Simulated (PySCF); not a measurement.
Molecule: SMILES BCBB(C)C, C$_{3}$H$_{11}$B$_{3}$.

Numbering as in the mapped SMILES `[BH2:1][CH2:2][BH:3][B:4]([CH3:5])[CH3:6]`; H(Xn) means a hydrogen on atom n.

Geometry PBE0-D3(BJ)/def2-SVP throughout; GIAO in PySCF, gas phase, one conformer, non-relativistic; equivalent atoms averaged; functional PBE0.

For orientation, 6-31G gives these absolute shieldings σ: B4 22.2, B3 24.4, B1 41.4, C2 141.2, C5/C6 183.5, H(B3) 22.46, H(B1) 24.16, H(C2) 28.69, H(C5)/H(C6) 31.34 ppm.

A run gave: B4 25.9, B3 27.5, B1 44.9, C2 193.5, C5/C6 217.8, H(B3) 23.94, H(B1) 25.46, H(C2) 29.47, H(C5)/H(C6) 31.43 ppm (absolute shieldings σ).

Q: Which basis set was used in that run?
A. def2-SVP
B. def2-TZVP
C. pcSseg-1
D. 6-311+G(2d,p)
E. STO-3G

A: E. C2 tells them apart best: STO-3G gives 193.5, def2-SVP gives 137.1, def2-TZVP gives 126.4, 6-311+G(2d,p) gives 126.4, pcSseg-1 gives 123.3 ppm.

Timing: 6 timed runs behind this (inputs of 17 atoms) needed 3.5 to 32 s of wall time each (median 13 s), on one thread (processor not recorded). Among them: PBE0/STO-3G NMR shielding, 3.5 s; PBE0/def2-TZVP NMR shielding, 32 s. The times give a sense of scale, and aren't a controlled comparison.
